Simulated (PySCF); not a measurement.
This PySCF input asks for the NMR shieldings of `CO[C@@H]1CO[Si@@](C)(N)O1`, C4H11NO3Si; the geometry comes from GFN2-xTB.

```python
import basis_set_exchange as bse
import numpy as np
from pyscf import gto, dft
from pyscf.prop import nmr

atoms = """
C     2.565134    0.939071    0.778028
O     1.895481    0.494658   -0.384036
C     1.179160   -0.686449   -0.199805
C     0.538779   -1.047051   -1.558809
O    -0.813357   -0.728457   -1.508034
Si   -1.294533   -0.259702   -0.007565
C    -1.892835    1.531619    0.056933
N    -2.507589   -1.307281    0.602127
O     0.166211   -0.541399    0.729701
H     3.302069    0.195964    1.105278
H     1.857019    1.121089    1.590825
H     3.067511    1.863817    0.503934
H     1.854060   -1.482014    0.164531
H     1.028767   -0.461807   -2.340311
H     0.652219   -2.114822   -1.767903
H    -2.173625    1.811414    1.066368
H    -1.131214    2.225832   -0.284391
H    -2.765022    1.654224   -0.574905
H    -2.295301   -2.260749    0.844040
H    -3.238083   -0.937279    1.180960
"""
names = dict.fromkeys(["C", "O", "Si", "N", "H"], "pcSseg-1")
basis = {el: gto.basis.parse(bse.get_basis(n, elements=[el], fmt="nwchem")) for el, n in names.items()}
mol = gto.M(atom=atoms, basis=basis, charge=0, verbose=0)
mf = dft.RKS(mol, xc="PBE0")
mf.grids.level = 2
mf.grids.alignment = dft.numint.BLKSIZE   # the property module wants whole blocks of grid points
mf.conv_tol = 1e-9
mf.kernel()

calc = nmr.RKS(mf)   # GIAO
C = mf.mo_coeff
Co = C[:, mf.mo_occ > 0]
resp = mf.gen_response(singlet=True, hermi=2)
def vind(x):   # induced exchange potential for any number of trial vectors
    d = np.einsum("pi,xij,qj->xpq", C, 2 * x.reshape(-1, C.shape[1], Co.shape[1]), Co, optimize=True)
    return np.einsum("xpq,pi,qj->xij", resp(d - d.transpose(0, 2, 1)), C, Co, optimize=True).ravel()
mo1, _ = nmr.rhf.solve_mo1(calc, with_cphf=vind)
sigma = calc.kernel(mo1)
for i, s in enumerate(sigma):   # ppm
    w = np.linalg.eigvalsh((s + s.T) / 2)
    print("%2d %-2s iso %8.1f  s11 %8.1f  s22 %8.1f  s33 %8.1f" % (i, mol.atom_pure_symbol(i), w.mean(), *w))
```

**Question.** What are the results?

**Answer.** 
```
 0 C  iso    130.6  s11     97.6  s22    111.7  s33    182.6
 1 O  iso    249.4  s11    180.7  s22    248.6  s33    318.7
 2 C  iso     84.1  s11     61.5  s22     83.8  s33    107.0
 3 C  iso    113.6  s11     89.4  s22    107.0  s33    144.4
 4 O  iso    293.6  s11    238.5  s22    278.5  s33    363.7
 5 Si iso    354.1  s11    340.5  s22    354.7  s33    367.1
 6 C  iso    190.3  s11    180.8  s22    191.4  s33    198.7
 7 N  iso    236.0  s11    207.7  s22    222.0  s33    278.3
 8 O  iso    231.7  s11    193.4  s22    226.6  s33    275.0
 9 H  iso     28.6  s11     24.7  s22     26.0  s33     35.2
10 H  iso     27.7  s11     22.8  s22     27.3  s33     33.1
11 H  iso     28.1  s11     24.1  s22     25.7  s33     34.4
12 H  iso     26.6  s11     22.7  s22     25.6  s33     31.5
13 H  iso     27.6  s11     23.4  s22     26.8  s33     32.6
14 H  iso     27.5  s11     22.6  s22     26.1  s33     33.7
15 H  iso     31.8  s11     27.6  s22     29.1  s33     38.6
16 H  iso     31.7  s11     26.6  s22     30.1  s33     38.4
17 H  iso     31.5  s11     27.0  s22     28.7  s33     38.8
18 H  iso     30.9  s11     23.5  s22     26.7  s33     42.6
19 H  iso     30.9  s11     24.0  s22     27.3  s33     41.3
```

These numbers come from an equivalent density-fitted implementation of the same equations, which agrees with the script to about 0.01 ppm for H and up to a few tenths of a ppm for heavy atoms, so last digits may differ.

**Question.** Turn these shieldings into chemical shifts. Scale: ¹³C (σ = 186.93 ppm), ²⁹Si (σ = 349.16 ppm), ¹H (σ = 31.72 ppm) vs TMS; H2O for ¹⁷O (σ = 336.08 ppm); ¹⁵N (σ = 267.73 ppm) vs NH3 (reference shieldings calculated alike).

**Answer.** Averaging equivalent atoms: C 2: 102.8; C 3: 73.3; C 0: 56.3; C 6: -3.4; O 8: 104.4; O 1: 86.7; O 4: 42.5; Si 5: -4.9; N 7: 31.7; H 12: 5.12; H 14: 4.25; H 13: 4.10; H 9/10/11: 3.58; H 18/19: 0.83; H 15/16/17: 0.07 ppm. Experimental scales use liquid or dissolved standards, which lie at an offset from isolated NH3 (liquid NH3: subtract about 20 ppm) and H2O (liquid H2O: subtract about 36 ppm).

Size and cost of the density-fitted run: 215 basis functions, 46 s wall time on 1 thread of an Arm Neoverse V1, shared host; peak memory 1 GiB.
